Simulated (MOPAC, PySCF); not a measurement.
C₂H₄S₂, SMILES `S/C=C\S` (H–S–C–C torsion 180°, C–C–S–H torsion -180°), neutral singlet in the gas phase. 

Z-matrix (Å, degrees):
```
C
C 1 1.3442
H 2 1.0888 1 120.00
H 1 1.0888 2 120.00 3 0.00
S 2 1.7594 3 116.93 1 180.00
H 5 1.3510 2 95.95 3 0.00
S 1 1.7594 4 116.93 2 -180.00
H 7 1.3510 1 95.95 4 0.00
```
Charge 0, multiplicity 1.

All levels are single points at this geometry (PBE-D3(BJ)/def2-TZVP); Pople sets use spherical d functions. Orbital energies aren't observables, and empty levels follow the basis.

```csv
level,HOMO (eV),LUMO (eV),gap (eV),dipole (D),"vertical IE, Delta-SCF (eV)"
PBE-D3(BJ)/def2-TZVP in PySCF,-4.93,-1.31,3.62,1.90,7.80
B3LYP/3-21G in PySCF,-5.66,0.13,5.79,2.67,–
B3LYP/6-311+G** in PySCF,-5.82,-0.86,4.97,2.12,–
B3LYP/6-31G* in PySCF,-5.57,-0.22,5.35,2.29,7.83
B3LYP/LANL2DZ in PySCF,-5.73,0.10,5.83,2.62,–
BP86/6-31G* in PySCF,-4.81,-1.05,3.76,2.25,–
M06-2X/6-31G* in PySCF,-6.91,0.88,7.80,2.38,–
SVWN5/6-31G* in PySCF,-4.80,-1.11,3.70,2.33,7.81
HF/6-31G* in PySCF,-8.24,3.65,11.89,2.58,7.39
AM1 in MOPAC,-8.28,0.48,8.76,2.43,–
PM3 in MOPAC,-8.63,-0.01,8.62,2.78,–
PM6 in MOPAC,-8.46,0.17,8.63,2.29,–
PM7 in MOPAC,-8.38,-0.45,7.93,2.69,–
```
